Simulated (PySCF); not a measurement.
H2B3Cl3N3, charge -1, singlet, geometry from GFN2-xTB (a state made from the parent by changing its charge); PySCF with DF-CAMB3LYP/cc-pV(D+d)Z.

PySCF was given this input:
```python
from pyscf import gto, scf, dft

mol = gto.M(
    atom='''
Cl    3.068332   -0.780878   -0.221145
B     1.395231   -0.244567   -0.097281
N     1.032445    1.072725   -0.034795
B    -0.295208    1.387506    0.060208
Cl   -0.891703    3.042427    0.147789
N    -1.334831    0.363230    0.096903
B    -0.945915   -0.982819    0.031879
Cl   -2.172873   -2.257646    0.073230
N     0.411390   -1.322699   -0.065782
H    -2.307762    0.627055    0.167507
H     0.710320   -2.286821   -0.113670
''',
    basis='cc-pv(d+d)z',
    charge=-1,
    spin=0,
    verbose=4,
)

mf = dft.RKS(mol)
mf.xc = 'camb3lyp'
mf = mf.density_fit(auxbasis='def2-universal-jkfit')
mf.kernel()
```

The log (banner, timings and long lists left out):

```
PySCF version 2.14.0

[INPUT] verbose = 4
[INPUT] num. atoms = 11
[INPUT] num. electrons = 90
[INPUT] charge = -1
[INPUT] spin (= nelec alpha-beta = 2S) = 0
[INPUT] symmetry False subgroup None
[INPUT] Mole.unit = angstrom
[INPUT] Symbol           X                Y                Z      unit          X                Y                Z       unit  Magmom
[INPUT]  1 Cl     3.068332000000  -0.780878000000  -0.221145000000 AA    5.798307139239  -1.475645556698  -0.417903483817 Bohr   0.0
[INPUT]  2 B      1.395231000000  -0.244567000000  -0.097281000000 AA    2.636604470503  -0.462164649107  -0.183834447124 Bohr   0.0
[INPUT]  3 N      1.032445000000   1.072725000000  -0.034795000000 AA    1.951038288677   2.027156456974  -0.065753020504 Bohr   0.0
[INPUT]  4 B     -0.295208000000   1.387506000000   0.060208000000 AA   -0.557862269781   2.622006336191   0.113776630508 Bohr   0.0
[INPUT]  5 Cl    -0.891703000000   3.042427000000   0.147789000000 AA   -1.685074454453   5.749353783982   0.279280734223 Bohr   0.0
[INPUT]  6 N     -1.334831000000   0.363230000000   0.096903000000 AA   -2.522465012579   0.686405220226   0.183120130649 Bohr   0.0
[INPUT]  7 B     -0.945915000000  -0.982819000000   0.031879000000 AA   -1.787520287118  -1.857258740019   0.060242579125 Bohr   0.0
[INPUT]  8 Cl    -2.172873000000  -2.257646000000   0.073230000000 AA   -4.106134873462  -4.266332626220   0.138384644102 Bohr   0.0
[INPUT]  9 N      0.411390000000  -1.322699000000  -0.065782000000 AA    0.777414430385  -2.499538855236  -0.124309963926 Bohr   0.0
[INPUT] 10 H     -2.307762000000   0.627055000000   0.167507000000 AA   -4.361038140679   1.184962215039   0.316542353948 Bohr   0.0
[INPUT] 11 H      0.710320000000  -2.286821000000  -0.113670000000 AA    1.342310260801  -4.321465385904  -0.214805168579 Bohr   0.0

nuclear repulsion = 586.669449454454
number of shells = 31
number of NR pGTOs = 308
number of NR cGTOs = 163
basis = cc-pv(d+d)z
ecp = {}

******** <class 'pyscf.df.df_jk.DFRKS'> ********
method = DFRKS
initial guess = minao
damping factor = 0
level_shift factor = 0
DIIS = <class 'pyscf.scf.diis.CDIIS'>
diis_start_cycle = 1
diis_space = 8
diis_damp = 0
SCF conv_tol = 1e-09
SCF conv_tol_grad = None
SCF max_cycles = 50
direct_scf = False
XC library pyscf.dft.libxc version 7.1.2
    S. Lehtola, C. Steigemann, M. J. T. Oliveira, and M. A. L. Marques,  SoftwareX 7, 1–5 (2018)
XC functionals = camb3lyp
    T. Yanai, D. P. Tew, and N. C. Handy,  Chem. Phys. Lett. 393, 51 (2004)
radial grids:
    Treutler-Ahlrichs [JCP 102, 346 (1995); DOI:10.1063/1.469408] (M4) radial grids

becke partition: Becke, JCP 88, 2547 (1988); DOI:10.1063/1.454033
pruning grids: <function nwchem_prune>
grids dens level: 3
symmetrized grids: False
atomic radii adjust function: <function treutler_atomic_radii_adjust>
small_rho_cutoff = 0
Set gradient conv threshold to 3.16228e-05
Initial guess from minao.
tot grids = 160104
******** <class 'pyscf.df.df.DF'> ********
auxbasis = def2-universal-jkfit
Create RSH-DF object <pyscf.df.df.DF object> for omega=0.33
******** <class 'pyscf.df.df.DF'> ********
auxbasis = auxmol.basis = def2-universal-jkfit
init E= -1622.57465322971
  HOMO = -0.335193419310014  LUMO = -0.003378903150006  gap/eV = 9.02913
cycle= 1 E= -1620.83511255262  delta_E= 1.74  |g|= 0.798  |ddm|= 6.91
  HOMO = 0.0591085755902503  LUMO = 0.254582769074325  gap/eV = 5.31912
cycle= 2 E= -1620.80058131627  delta_E= 0.0345  |g|= 0.934  |ddm|= 2.81
  HOMO = -0.125848387381317  LUMO = 0.243411341919409  gap/eV = 10.04807
cycle= 3 E= -1620.99385012445  delta_E= -0.193  |g|= 0.121  |ddm|= 1.48
  HOMO = -0.110502255961752  LUMO = 0.241803927743523  gap/eV = 9.58674
cycle= 4 E= -1620.99703884618  delta_E= -0.00319  |g|= 0.0426  |ddm|= 0.256
  HOMO = -0.117166357985997  LUMO = 0.242831883196996  gap/eV = 9.79605
cycle= 5 E= -1620.99742849314  delta_E= -0.00039  |g|= 0.0155  |ddm|= 0.0807
  HOMO = -0.117103180419721  LUMO = 0.242486070677654  gap/eV = 9.78492
cycle= 6 E= -1620.99748199773  delta_E= -5.35e-05  |g|= 0.00242  |ddm|= 0.0282
  HOMO = -0.116998965525537  LUMO = 0.242763683345166  gap/eV = 9.78964
cycle= 7 E= -1620.99748368815  delta_E= -1.69e-06  |g|= 0.00103  |ddm|= 0.00578
  HOMO = -0.117196180325116  LUMO = 0.242591306677655  gap/eV = 9.79032
cycle= 8 E= -1620.99748403548  delta_E= -3.47e-07  |g|= 0.000187  |ddm|= 0.00255
  HOMO = -0.117212537281356  LUMO = 0.242597615255849  gap/eV = 9.79093
cycle= 9 E= -1620.99748405172  delta_E= -1.62e-08  |g|= 4.47e-05  |ddm|= 0.000547
  HOMO = -0.117218060628288  LUMO = 0.242596083315948  gap/eV = 9.79104
cycle= 10 E= -1620.99748405251  delta_E= -7.89e-10  |g|= 1.48e-05  |ddm|= 0.00012
  HOMO = -0.117221421088818  LUMO = 0.242594221064455  gap/eV = 9.79108
Extra cycle  E= -1620.99748405254  delta_E= -3e-11  |g|= 1.25e-05  |ddm|= 4.8e-05
converged SCF energy = -1620.99748405254
```
